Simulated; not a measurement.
Values are calculated unless marked as measured or tabulated.
Question: Species: Cf78+. Configuration: [Ar] 3d2. Code: a radial shooting solver on a logarithmic mesh with Libxc functionals. Model: scalar-relativistic Kohn-Sham, LDA (Slater exchange, Perdew-Wang correlation), spin-polarised, spherical densities, point nucleus; open shells are filled with parallel spins first (spin-orbit coupling, left out, can overturn this in heavy ions). Some entries of the table are withheld. Estimate them.

orbital  occ.  eigenvalue (hartree)  <r> (bohr)
1s up       1             -5237.510     0.01237
1s down     1             -5237.493     0.01237
2s up       1             -1199.447     0.05163
2s down     1             -1198.912     0.05161
2p up       3             -1017.860     0.04897
2p down     3             -1017.379     0.04895
3s up       1             -463.6398      0.1281
3s down     1             -462.9370      0.1282
3p up       3             -412.2130      0.1316
3p down     3             -411.5420      0.1317
3d up       2                   (1)      0.1181
3d down     0                   (2)      0.1182
4s up       0                   (3)      0.2443
4s down     0                   (4)      0.2445
4p up       0             -220.1763      0.2542
4p down     0             -219.9308      0.2544
4d up       0                   (5)      0.2458
4d down     0                   (6)      0.2461

Answer: 
(1) 3d up eigenvalue (hartree): -378.5293
(2) 3d down eigenvalue (hartree): -377.6995
(3) 4s up eigenvalue (hartree): -240.4803
(4) 4s down eigenvalue (hartree): -240.2172
(5) 4d up eigenvalue (hartree): -206.4437
(6) 4d down eigenvalue (hartree): -206.1692

Cost: the run behind this needed 0.15 s on one thread (processor not recorded).
